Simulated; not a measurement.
# Abstraction of F: C3H5F + CHBrCl → C3H5 + CHBrClF

Gas-phase species: C3H5F `FC1CC1`, singlet; CHBrCl `Cl[CH]Br`, doublet; C3H5 (cyclopropyl) `[CH]1CC1`, doublet; CHBrClF (bromochlorofluoromethane) `FC(Cl)Br`, singlet. A radical takes F: the energy is the difference in strength between two C–F bonds in different surroundings.

Shapes, held fixed at every level: PBE0-D4/def2-TZVP. Programs: an electronic-structure code. The zero-point and thermal change to 298 K, harmonic and unscaled (PBE0-D4/def2-TZVP), is -2.4 kJ/mol.

```tsv
level	kind	ΔH(298 K) (kJ/mol)	less CCSD(T)/def2-TZVPP
MP2/def2-SVP	perturbation theory	+46.7	-4.1
HF/def2-SVP	Hartree–Fock	+50.7	-0.1
PBE0-D4/def2-TZVPP	global hybrid	+50.6	-0.2
wB97M-V/def2-TZVPP	range-separated hybrid	+50.1	-0.7
wB97X-V/def2-TZVPP	range-separated hybrid	+53.3	+2.5
B2PLYP/def2-TZVPP	double hybrid	+51.5	+0.7
CCSD(T)/def2-TZVPP	coupled cluster or CI	+50.8	0.0
```

The highest level, CCSD(T)/def2-TZVPP, gives ΔH(298 K) = +50.8 kJ/mol; the levels span +46.7 to +53.3. The column of differences is taken from that level and isn't an error. No measured value is set beside it here. Open shells run unrestricted. Relativity is left out for Br. Outer-core shells of Br are correlated, in sets that cover them unevenly.

Cost: 28 timed runs behind this (inputs of 4 to 9 atoms) took 1.7 to 87 s of wall time each (median 6.8 s), on 2 threads (processor not recorded). Of these: PBE0-D4/def2-TZVPP single point (4 runs), 2.2 to 3.6 s each; PBE0-D4/def2-TZVP vibrational analysis (4 runs), 59 to 70 s each. Each time covers all that its run computed. The program was a development build.
